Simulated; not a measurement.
Task: Charge is removed step by step from the 4p down level of Nd, starting from [Ar] 3d10 4s2 4p(up 3, down 3) 4d10 4f4 5s2 5p6 6s2. All-electron calculation, scalar-relativistic Kohn-Sham, LDA (Slater exchange, Perdew-Wang correlation), spin-polarised, spherical densities, finite nucleus; open shells are filled with parallel spins first (spin-orbit coupling, left out, can overturn this in heavy ions); Fermi nuclear charge, rms radius 4.9123 fm. Program: a radial shooting solver on a logarithmic mesh with Libxc functionals. At the starting occupation the eigenvalue is -223.45 eV. Estimate the energy to remove one whole electron from this level, the eigenvalue at the end, and how far E(n) bends from a straight line.

Result: Delta-SCF 231.47 eV; final eigenvalue -240.69 eV; the deviation from the straight line is -2.167 eV at 0.5 electron removed, the largest on the grid computed. Slater's transition state (half an electron removed) gives 231.51 eV. Integrating minus the eigenvalue over the occupation (Janak's theorem) gives 231.70 eV. In this scalar-relativistic scheme the density is built from large components alone, so the theorem holds only approximately. The mean slope of the eigenvalue, de/dn, is 17.2 eV per electron.

Run times: 11 timed runs behind this took 0.29 to 0.31 s of wall time each (median 0.3 s), on one thread of Arm Neoverse N1. The hosts were shared, so the times are rough.
